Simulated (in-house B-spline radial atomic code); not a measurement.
Inner levels of protactinium as electrons are removed. A shift is the extra binding of the orbital against the neutral atom ([Rn] 5f2 6d1 7s2). Computed with a B-spline radial code for spherical atoms: non-relativistic Hartree-Fock, average of the configuration, point nuclei.

This level leaves out relativity, spin-orbit splitting included, which matters for heavy ions.

```json
{"ion": "Pa84+", "configuration": "[He] 2s2 2p3", "shift of 1s (eV)": "9604", "radius of 1s (bohr)": "0.016581", "Σ<r²> (bohr²)": "0.023121", "change of density at nucleus (bohr⁻³)": "-12277.9"}
{"ion": "Pa85+", "configuration": "[He] 2s2 2p2", "shift of 1s (eV)": "10160.2", "radius of 1s (bohr)": "0.016573", "Σ<r²> (bohr²)": "0.01908", "change of density at nucleus (bohr⁻³)": "-11601.1"}
{"ion": "Pa86+", "configuration": "[He] 2s2 2p1", "shift of 1s (eV)": "10720.5", "radius of 1s (bohr)": "0.016565", "Σ<r²> (bohr²)": "0.015114", "change of density at nucleus (bohr⁻³)": "-10917.8"}
{"ion": "Pa87+", "configuration": "[He] 2s2", "shift of 1s (eV)": "11284.8", "radius of 1s (bohr)": "0.016557", "Σ<r²> (bohr²)": "0.011223", "change of density at nucleus (bohr⁻³)": "-10227.9"}
{"ion": "Pa88+", "configuration": "[He] 2s1", "shift of 1s (eV)": "11768.1", "radius of 1s (bohr)": "0.016556", "Σ<r²> (bohr²)": "0.005944", "change of density at nucleus (bohr⁻³)": "-38622"}
{"ion": "Pa89+", "configuration": "1s2", "shift of 1s (eV)": "12254", "radius of 1s (bohr)": "0.016552", "Σ<r²> (bohr²)": "0.00073094", "change of density at nucleus (bohr⁻³)": "-67410"}
{"ion": "Pa90+", "configuration": "1s1", "shift of 1s (eV)": "13797.2", "radius of 1s (bohr)": "0.016484", "Σ<r²> (bohr²)": "0.00036228", "change of density at nucleus (bohr⁻³)": "-303769"}
```

Run times: 8 timed runs behind this took 0.01 to 0.16 s of wall time each (median 0.03 s), on one thread (processor not recorded).
